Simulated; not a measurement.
All-electron atom: Sg III in [Rn] 5f14 6d3 7s1. Method: Dirac Kohn-Sham, PBE, spin-unpolarised, spherical densities, finite nucleus; open shells are shared between the two j in proportion to 2j + 1; Fermi nuclear charge, rms radius 5.97 fm; computed with a radial shooting solver on a logarithmic mesh with Libxc functionals.

Normalised radial functions P(r) = r R(r) (large component), r in bohr:

| r | 7s1/2 |
|---|---|
| 0.0005565 | 0.0314 |
| 0.0007664 | 0.0376 |
| 0.001055 | 0.0442 |
| 0.001465 | 0.0513 |
| 0.002018 | 0.0577 |
| 0.002779 | 0.0623 |
| 0.003827 | 0.0634 |
| 0.00527 | 0.0581 |
| 0.007257 | 0.0433 |
| 0.01007 | 0.0157 |
| 0.01387 | -0.0228 |
| 0.01911 | -0.0646 |
| 0.02631 | -0.0906 |
| 0.03623 | -0.0737 |
| 0.0499 | 0.0008 |
| 0.06872 | 0.0977 |
| 0.09539 | 0.1180 |
| 0.1314 | -0.0105 |
| 0.1809 | -0.1637 |
| 0.2491 | -0.0899 |
| 0.3431 | 0.1744 |
| 0.4725 | 0.1963 |
| 0.6559 | -0.1683 |
| 0.9032 | -0.3687 |
| 1.244 | -0.0496 |
| 1.713 | 0.4821 |
| 2.359 | 0.7287 |
| 3.249 | 0.5581 |
| 4.51 | 0.2351 |
| 6.21 | 0.0511 |
| 8.552 | 0.0046 |
| 11.78 | 0.0001 |

7s1/2: eigenvalue -21.728 eV, 6 radial nodes at r = 0.0116, 0.0498, 0.129, 0.279, 0.574, 1.28 bohr, <r> = 2.67 bohr, 90 % of the charge inside 3.82 bohr.

Cost: the run behind this took 0.18 s on one thread (processor not recorded).
